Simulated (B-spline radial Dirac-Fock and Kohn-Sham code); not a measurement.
**X-ray scattering factor of Np³²⁺**

System: the Np³²⁺ ion in the configuration [Kr] 4d10 4f14 5s1.

These are calculated numbers from an atomic code on a B-spline grid; the model is Dirac-Fock orbitals of the configuration average with a finite nucleus. f₀ is the Fourier transform of the spherical electron density, S the Waller-Hartree incoherent function, and s = sin θ/λ.

| s (Å⁻¹) | f₀ | S |
| --- | --- | --- |
| 0 | 61.000 | 0.000 |
| 0.05 | 60.909 | 0.072 |
| 0.1 | 60.636 | 0.287 |
| 0.15 | 60.186 | 0.638 |
| 0.2 | 59.565 | 1.115 |
| 0.25 | 58.781 | 1.705 |
| 0.3 | 57.845 | 2.394 |
| 0.35 | 56.769 | 3.166 |
| 0.4 | 55.567 | 4.005 |
| 0.45 | 54.254 | 4.896 |
| 0.5 | 52.845 | 5.827 |
| 0.6 | 49.804 | 7.763 |
| 0.7 | 46.571 | 9.740 |
| 0.8 | 43.265 | 11.715 |
| 0.9 | 39.989 | 13.656 |
| 1 | 36.828 | 15.544 |
| 1.1 | 33.848 | 17.365 |
| 1.2 | 31.092 | 19.108 |
| 1.4 | 26.345 | 22.348 |
| 1.6 | 22.629 | 25.285 |
| 1.8 | 19.830 | 27.981 |
| 2 | 17.763 | 30.487 |
| 2.5 | 14.537 | 36.025 |
| 3 | 12.424 | 40.434 |
| 3.5 | 10.557 | 43.758 |
| 4 | 8.873 | 46.280 |
| 5 | 6.456 | 49.910 |
| 6 | 5.214 | 52.438 |

f₀ starts at the number of electrons, 61, and has fallen to half at s ≈ 1.22 Å⁻¹. The sum of ⟨r²⟩ over the electrons is 4.962 bohr².
